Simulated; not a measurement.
Cost and result for the atomization energy of C2H4F2Si (`C=C[SiH](F)F`) (9 atoms, 8 bonds).

```xyz
9

C     1.480   -0.351    0.229
C     0.284   -0.636   -0.279
Si   -1.172    0.458   -0.030
F    -0.700    1.765    0.740
F    -1.762    0.914   -1.434
H     1.654    0.552    0.807
H     2.337   -1.003    0.088
H     0.164   -1.555   -0.850
H    -2.285   -0.146    0.730
```

The species carries charge 0 and has multiplicity 1. The structure was optimised at the PBE0-D4/def2-TZVP level. It is one conformer, not always the lowest. Program: an electronic-structure code. All runs use 2 threads of a server CPU on a shared host. Times are those of one run each, without the atoms' runs, and a repeat can differ threefold. Electronic energies, without spin–orbit coupling; frozen cores. CCSD(T)/CBS adds CCSD(T) − MP2 in def2-TZVPP to the MP2 limit, and its time is that of the two runs behind it. T1 = 0.012. B3LYP takes the VWN-RPA correlation (the form of Gaussian; ORCA's B3LYP/G). HSE06 is the plane-wave form, built on full-range PBE exchange.

CCSD(T)/CBS is a level of theory with its own doubt, some kJ/mol a heavy atom from the limit and from the frozen cores, so smaller differences don't rank the functionals.

```json
{"level": "BLYP-D4/def2-TZVPP", "functions": "222", "wall time": "3.3 s", "atomization (kJ/mol)": "3735.5", "difference from CCSD(T)/CBS": "-22.2", "per bond": "-2.8"}
{"level": "HSE06-D4/def2-TZVPP", "functions": "222", "wall time": "4.8 s", "atomization (kJ/mol)": "3732.5", "difference from CCSD(T)/CBS": "-25.2", "per bond": "-3.1"}
{"level": "BHLYP-D4/def2-TZVPP", "functions": "222", "wall time": "4.9 s", "atomization (kJ/mol)": "3629.9", "difference from CCSD(T)/CBS": "-127.8", "per bond": "-16.0"}
{"level": "B3LYP-D4/def2-TZVPP (with forces)", "functions": "222", "wall time": "7 s", "atomization (kJ/mol)": "3734.4", "difference from CCSD(T)/CBS": "-23.3", "per bond": "-2.9"}
{"level": "CCSD(T)/def2-SVP", "functions": "94", "wall time": "7.5 s", "atomization (kJ/mol)": "3520.3", "difference from CCSD(T)/CBS": "-237.4", "per bond": "-29.7"}
{"level": "r2SCAN-D4/def2-TZVPP (with forces)", "functions": "222", "wall time": "8 s", "atomization (kJ/mol)": "3751.7", "difference from CCSD(T)/CBS": "-6.0", "per bond": "-0.8"}
{"level": "r2SCANh-D4/def2-TZVPP", "functions": "222", "wall time": "8.5 s", "atomization (kJ/mol)": "3725.0", "difference from CCSD(T)/CBS": "-32.7", "per bond": "-4.1"}
{"level": "PBE-QIDH/def2-TZVPP", "functions": "222", "wall time": "9 s", "atomization (kJ/mol)": "3719.8", "difference from CCSD(T)/CBS": "-37.9", "per bond": "-4.7"}
{"level": "ωB97X-V/def2-TZVPP", "functions": "222", "wall time": "13 s", "atomization (kJ/mol)": "3747.1", "difference from CCSD(T)/CBS": "-10.6", "per bond": "-1.3"}
{"level": "B97M-V/def2-TZVPP", "functions": "222", "wall time": "14 s", "atomization (kJ/mol)": "3750.0", "difference from CCSD(T)/CBS": "-7.7", "per bond": "-1.0"}
{"level": "MP2/def2-QZVPP", "functions": "418", "wall time": "32 s", "atomization (kJ/mol)": "3811.1", "difference from CCSD(T)/CBS": "53.4", "per bond": "6.7"}
{"level": "CCSD(T)/def2-TZVPP", "functions": "222", "wall time": "3.7 min", "atomization (kJ/mol)": "3659.1", "difference from CCSD(T)/CBS": "-98.6", "per bond": "-12.3"}
{"level": "CCSD(T)/CBS(def2)", "functions": "–", "wall time": "4.2 min", "atomization (kJ/mol)": "3757.7", "difference from CCSD(T)/CBS": "0.0", "per bond": "0.0"}
```

From r2SCAN to r2SCAN0 (25 % exact exchange), in def2-TZVPP and without D4, the atomization energy moves by −65.6 kJ/mol: exact exchange takes away binding that semilocal exchange gives to molecules. In def2-TZVPP, CCSD(T) changes the Hartree–Fock value by +829.1 kJ/mol (the triples alone add +52.8 kJ/mol) and MP2 changes it by +921.3 kJ/mol; breaking electron pairs costs correlation energy, which Hartree–Fock lacks. The D4 term adds +27.1 kJ/mol with B3LYP and +14.0 kJ/mol with PBE0; it sums over pairs of atoms, weighted by their polarisabilities, and B3LYP, whose exchange is more repulsive, gets the larger term.
